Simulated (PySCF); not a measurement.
Isomers of C5H12OS, mass 120.061 u with the commonest isotopes. Method: PBE0/def2-SVPD in PySCF (dipole) on a GFN2-xTB geometry, gas phase. One conformer each, none proved a minimum here; rigid rotors.

**Question.** Order these by out-of-plane moment Σ m c² = (Ia + Ib − Ic)/2, largest first.
A. `[CH3:1][CH2:2][C@@H:3]([CH3:4])[S@@:5]([CH3:6])=[O:7]` with C1–C2–C3–C4 175°, C2–C3–S5–C6 167°
B. `[CH3:1][CH2:2][S@@:3](=[O:4])[CH:5]([CH3:6])[CH3:7]` with C1–C2–S3–O4 -33°, C2–S3–C5–C6 84°
C. `[CH3:1][CH2:2][C@@H:3]([CH3:4])[S@:5]([CH3:6])=[O:7]` with C1–C2–C3–C4 -55°, C2–C3–S5–C6 161°

**Answer.** A (64.98 u·Å²), B (55.60 u·Å²), C (33.62 u·Å²).

**Question.** Order these by rotational constant B, largest first.
A. `[CH3:1][CH2:2][S@@:3](=[O:4])[CH:5]([CH3:6])[CH3:7]` with C1–C2–S3–O4 -33°, C2–S3–C5–C6 84°
B. `[CH3:1][CH2:2][C@@H:3]([CH3:4])[S@@:5]([CH3:6])=[O:7]` with C1–C2–C3–C4 175°, C2–C3–S5–C6 167°
C. `[CH3:1][CH2:2][C@@H:3]([CH3:4])[S@:5]([CH3:6])=[O:7]` with C1–C2–C3–C4 -55°, C2–C3–S5–C6 161°

**Answer.** C (1718 MHz), A (1640 MHz), B (1597 MHz).

**Question.** Order these by rotational constant C, smallest first.
A. `[CH3:1][CH2:2][S@@:3](=[O:4])[CH:5]([CH3:6])[CH3:7]` with C1–C2–S3–O4 -33°, C2–S3–C5–C6 84°
B. `[CH3:1][CH2:2][C@@H:3]([CH3:4])[S@@:5]([CH3:6])=[O:7]` with C1–C2–C3–C4 175°, C2–C3–S5–C6 167°
C. `[CH3:1][CH2:2][C@@H:3]([CH3:4])[S@:5]([CH3:6])=[O:7]` with C1–C2–C3–C4 -55°, C2–C3–S5–C6 161°

**Answer.** C (1296 MHz), A (1375 MHz), B (1403 MHz).

```csv
SMILES,point group,Ia (u·Å²),Ib (u·Å²),Ic (u·Å²),κ,μa (D),μb (D),μc (D)
CC[C@@H](C)[S@@](C)=O,C1,173.85,316.37,360.26,-0.74,1.13,0.70,3.41
CC[S@@](=O)C(C)C,C1,170.52,308.21,367.54,-0.67,0.87,3.57,0.38
CC[C@@H](C)[S@](C)=O,C1,163.06,294.14,389.97,-0.53,0.74,3.74,0.07
```

Time and hardware: 3 timed runs behind this (TDDFT PBE0/def2-SVPD; inputs of 19 atoms) needed 21 to 48 s of wall time each, on one thread of various AMD EPYC, Arm Neoverse and Intel Xeon processors. The hosts were shared, so the times are rough.
